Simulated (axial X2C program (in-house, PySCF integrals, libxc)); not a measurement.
## How the levels of NCmO²⁺ (f(δφ)3 f(π)0 orbitals) move with the bond length

Calculated with an in-house all-electron X2C program for linear molecules (integrals from PySCF): two-component X2C with atomic mean-field Coulomb and Gaunt terms, basis N dyall-v3z, Cm dyall-v3z, O dyall-v3z (cores contracted in-house). Orbitals come from Hartree–Fock averaged over the configuration Cm f(δφ)3 f(π)0; CI then distributes these electrons over the f(δφ), f(π) shells of Cm.

At N–Cm–O held linear, bonds 1.574 and 1.680 Å (the second held):

| Ω | energy (cm⁻¹) | g∥ | configuration |
| --- | --- | --- | --- |
| 3/2 | 0 | 1.18 | 100% f(δφ)3 |
| 5/2 | 3215 | 4.28 | 100% f(δφ)3 |
| 1/2 | 7258 | 1.86 | 99% f(δφ)3 |
| 3/2 | 7936 | 1.12 | 99% f(δφ)3 |
| 5/2 | 8102 | 5.62 | 99% f(δφ)3 |
| 7/2 | 8149 | 8.17 | 100% f(δφ)3 |
| 7/2 | 11826 | 9.37 | 99% f(δφ)3 |
| 9/2 | 12255 | 11.69 | 100% f(δφ)3 |
| 13/2 | 13355 | 12.06 | 99% f(δφ)3 |
| 15/2 | 13860 | 14.57 | 100% f(δφ)3 |
| 5/2 | 18742 | 5.38 | 100% f(δφ)3 |
| 3/2 | 19032 | 3.23 | 98% f(δφ)3 |
| 7/2 | 21049 | 8.08 | 99% f(δφ)3 |
| 5/2 | 21060 | 4.60 | 100% f(δφ)3 |

g∥ is the magnitude of 2⟨Lz + ge Sz⟩ for the +Ω component. The lowest 14 levels at most are listed.

At N–Cm–O held linear, bonds 1.857 and 1.680 Å (the second held):

| Ω | energy (cm⁻¹) | g∥ | configuration |
| --- | --- | --- | --- |
| 3/2 | 0 | 1.73 | 100% f(δφ)3 |
| 5/2 | 2274 | 4.16 | 100% f(δφ)3 |
| 1/2 | 7329 | 1.86 | 100% f(δφ)3 |
| 3/2 | 9480 | 0.57 | 100% f(δφ)3 |
| 5/2 | 9745 | 5.79 | 98% f(δφ)3 |
| 7/2 | 10241 | 8.14 | 100% f(δφ)3 |
| 15/2 | 13673 | 14.43 | 100% f(δφ)3 |
| 7/2 | 15573 | 9.08 | 98% f(δφ)3 |
| 13/2 | 16382 | 12.11 | 100% f(δφ)3 |
| 9/2 | 16776 | 11.42 | 100% f(δφ)3 |
| 5/2 | 20643 | 5.89 | 99% f(δφ)3 |
| 3/2 | 22075 | 3.55 | 95% f(δφ)3 |
| 7/2 | 22694 | 8.48 | 99% f(δφ)3 |
| 3/2 | 23948 | 2.39 | 96% f(δφ)3 |

The lowest level lies 3641 cm⁻¹ above the lowest at the first distance.

Question: How does the gap from the lowest to the fifth level change between the two distances?

Answer: From 8102 to 9745 cm⁻¹, a factor of 1.20.

There is no dynamic correlation: spin–orbit spacings and, for f shells, spacings inside one term are the most reliable numbers, splittings between terms come out too wide, and energies between configurations are not reliable, so the lowest level need not be the ground state of the molecule. At most 6 roots were kept for each Ω > 0 (twice that for Ω = 0) within 3.5 eV of the lowest, so higher up levels can be missing between those listed; levels with Ω > 0 are doubly degenerate and listed once, Ω = 0 levels singly. Some active spinors are only partly of the character that their shell is named for, so the shell names and counts are nominal. States that fill the shells left empty in the average are placed too high. The molecule was held linear; bending was not examined.

Of two timed runs behind this (inputs of 3 atoms), the shorter took 6.8 s of wall time and the longer 9.9 s, on one thread of Intel Xeon Platinum 8375C (Ice Lake). The hosts were shared with other jobs, which can slow a run.
